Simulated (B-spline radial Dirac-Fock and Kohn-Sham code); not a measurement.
# Scattering functions of Ni³⁺

System: nickel as Ni³⁺ in the configuration [Ar] 3d7, inside a Watson sphere of charge -3 and radius 2.2 Å (a model of the Madelung potential; inside it an electron's potential energy is raised by 19.6 eV).

These are calculated numbers from a B-spline atomic structure program; the model is configuration-average Dirac-Fock orbitals. f₀ is the Fourier transform of the spherical electron density, S the Waller-Hartree incoherent function, and s = sin θ/λ.

| s (Å⁻¹) | f₀ | S |
| --- | --- | --- |
| 0 | 25.000 | 0.000 |
| 0.04 | 24.850 | 0.159 |
| 0.05 | 24.767 | 0.247 |
| 0.06 | 24.665 | 0.353 |
| 0.08 | 24.411 | 0.616 |
| 0.1 | 24.091 | 0.941 |
| 0.12 | 23.712 | 1.319 |
| 0.15 | 23.043 | 1.965 |
| 0.19 | 22.000 | 2.927 |
| 0.24 | 20.529 | 4.204 |
| 0.29 | 18.969 | 5.481 |
| 0.36 | 16.791 | 7.182 |
| 0.45 | 14.233 | 9.156 |
| 0.56 | 11.688 | 11.238 |
| 0.7 | 9.406 | 13.406 |
| 0.87 | 7.733 | 15.399 |
| 1.08 | 6.580 | 17.141 |
| 1.35 | 5.615 | 18.714 |
| 1.68 | 4.575 | 20.134 |
| 2.09 | 3.416 | 21.409 |
| 2.6 | 2.380 | 22.427 |
| 3.23 | 1.683 | 23.156 |
| 4.02 | 1.300 | 23.699 |

f₀ starts at the number of electrons, 25, and has fallen to half at s ≈ 0.52 Å⁻¹. The sum of ⟨r²⟩ over the electrons is 12.79 bohr².
